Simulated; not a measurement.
`CC[O][InH][CH3]` + `Cl[C]1=[CH][GeH2]1` → `CC[O][In]([CH3])[Cl]` + `[CH]1=[CH][GeH2]1`  (redistribution)

Calculated with an electronic-structure code (gas phase, PBE0-D4/def2-TZVP geometries, no zero-point term in ΔE). CBS: MP2 limit from def2 TZ/QZ plus the TZ coupled-cluster correction, frozen cores. DFT in def2-TZVPP. Elements past krypton have def2 core potentials. For Ge, In outer-core shells are correlated without core-valence functions, which leaves a few kJ/mol of doubt a bond. Scalar relativity is left out up to krypton. Each species was taken in one conformer, which may not be the lowest.

| level | ΔE (kJ/mol) |
| --- | --- |
| r2SCAN-D4 | -175.8 |
| ωB97X-V | -180.0 |
| MP2/def2-QZVPP | -185.3 |
| CCSD/CBS(def2) | -190.5 |

**Question.** What does CCSD(T)/CBS give? (Best estimate.)

**Answer.** Computed: -186.7 kJ/mol. The listed levels differ from it by 10.9, 6.7, 1.4, -3.8 kJ/mol.

Largest T1 diagnostic among the species: 0.015.

From PBE to PBE0 (25 % exact exchange), in def2-TZVPP and without D4, ΔE moves by −10.4 kJ/mol. In def2-TZVPP, CCSD(T) changes the Hartree–Fock value by +23.6 kJ/mol (the triples alone add +3.8 kJ/mol) and MP2 changes it by +22.5 kJ/mol.

CCSD(T)/CBS has its own doubt, a few kJ/mol and more with outer-core shells, so smaller differences from it don't rank the levels.

Wall times of runs on species here: PBE0-D4/def2-TZVP vibrational analysis (3 runs), 72 to 98 s each. They ran on 2 threads of various AMD EPYC, Arm Neoverse and Intel Xeon processors, plus one NVIDIA H100 GPU for one of the runs. Shared hosts and GPUs; development build.
